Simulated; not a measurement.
Valence configurations of Hs+ (all share [Rn]). Method: Dirac Kohn-Sham, PBE, spin-unpolarised, spherical densities, finite nucleus; open shells fill j = l - 1/2 first; Fermi nuclear charge, rms radius 5.97 fm (estimated from 0.836 A^(1/3) + 0.57 fm); computed with a radial shooting solver on a logarithmic mesh with Libxc functionals. Energies are relative to 5f14 6d5 7s2; eigenvalues in eV.

valence,E (eV),e(5f5/2),e(5f7/2),e(6d3/2),e(6d5/2),e(7p1/2)
5f14 6d5 7s2,0.000,-53.883,-49.395,-14.971,-12.883,-
5f13 6d6 7s2,38.968,-60.117,-55.497,-16.388,-14.065,-
5f14 6d6 7s1,2.708,-52.285,-47.800,-13.942,-11.939,-
5f14 6d7,5.722,-50.813,-46.330,-12.991,-11.071,-
5f13 6d5 7s2 7p1,43.980,-63.066,-58.442,-18.500,-16.044,-10.557
5f14 6d4 7s2 7p1,4.049,-56.736,-52.244,-16.992,-,-10.281
5f13.5 6d5 7s2 7p0.5,21.020,-58.440,-53.884,-16.718,-14.445,-9.917
5f12 6d7 7s2,82.881,-66.370,-61.618,-17.770,-15.216,-
5f14 6d4.5 7s2 7p0.5,1.915,-55.300,-50.810,-15.981,-13.826,-9.779
5f14 6d5 7s1 7p1,6.219,-55.016,-50.528,-15.898,-13.766,-9.834

NIST lists [Rn] 5f14 6d5 7s2 as the ground configuration; this level of theory agrees among the configurations tried. The energies are those of spherical spin-averaged densities, not of single terms.

Run times: 10 timed runs behind this took 0.21 to 0.24 s of wall time each (median 0.23 s), on one thread (processor not recorded).
